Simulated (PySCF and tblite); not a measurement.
The numbers below are computed, except where a source is named.
5 regioisomers of C₇H₃ClOS₂:

| isomer | SMILES |
| --- | --- |
| A | [O:1]=[CH:2][c:3]1[c:4]([Cl:5])[s:6][c:7]2[s:8][cH:9][cH:10][c:11]12 |
| B | [O:1]=[CH:2][c:3]1[cH:4][s:5][c:6]2[s:7][c:8]([Cl:9])[cH:10][c:11]12 |
| C | [O:1]=[CH:2][c:3]1[s:4][c:5]2[s:6][cH:7][cH:8][c:9]2[c:10]1[Cl:11] |
| D | [O:1]=[CH:2][c:3]1[cH:4][c:5]2[cH:6][c:7]([Cl:8])[s:9][c:10]2[s:11]1 |
| E | [O:1]=[CH:2][c:3]1[cH:4][c:5]2[c:6]([Cl:7])[cH:8][s:9][c:10]2[s:11]1 |

Protocol: conformer search, at most 4 conformers an isomer, GFN2-xTB geometries, energies PBE0/6-31G* (D3(BJ) added where defined), GIAO shieldings PBE0/6-31G*, weights at 298.15 K with GFN2-xTB thermal terms. Programs: PySCF with density fitting and tblite.

(1) What shifts does each isomer give (ppm)?

Shifts are unscaled: against experiment ¹³C can be off by 15 ppm or more and ¹H by 0.8 ppm.

Answers

(1) 
A: ¹H (against TMS): 10.44 (H2, 1H), 8.05 (H10, 1H), 7.13 (H9, 1H). ¹³C (against TMS): 172.9 (C2), 152.2 (C4), 135.9 (C7), 135.1 (C11), 126.6 (C9), 124.1 (C3), 115.3 (C10).

B: ¹H (against TMS): 10.17 (H2, 1H), 7.89 (H10, 1H), 7.57 (H4, 1H). ¹³C (against TMS): 173.4 (C2), 140.1 (C8), 138.7 (C4), 137.8 (C6), 134.3 (C11), 127.7 (C3), 116.4 (C10).

C: ¹H (against TMS): 10.21 (H2, 1H), 7.28 (H8, 1H), 7.09 (H7, 1H). ¹³C (against TMS): 169.7 (C2), 148.2 (C5), 139.8 (C3), 137.8 (C9), 127.3 (C7), 126.9 (C10), 113.1 (C8).

D: ¹H (against TMS): 10.01 (H2, 1H), 7.39 (H4, 1H), 6.97 (H6, 1H). ¹³C (against TMS): 170.3 (C2), 147.9 (C10), 145.6 (C3), 139.2 (C7), 135.6 (C5), 121.7 (C4), 114.8 (C6).

E: ¹H (against TMS): 10.04 (H2, 1H), 7.56 (H4, 1H), 6.76 (H8, 1H). ¹³C (against TMS): 170.7 (C2), 148.8 (C10), 146.9 (C3), 136.6 (C5), 122.7 (C8), 121.6 (C4), 119.4 (C6).

The run behind this (14 atoms in its input) needed 8 min of wall time on one thread of Arm Neoverse V1, with a peak memory of 0.89 GiB. The host was shared, so the time is rough.
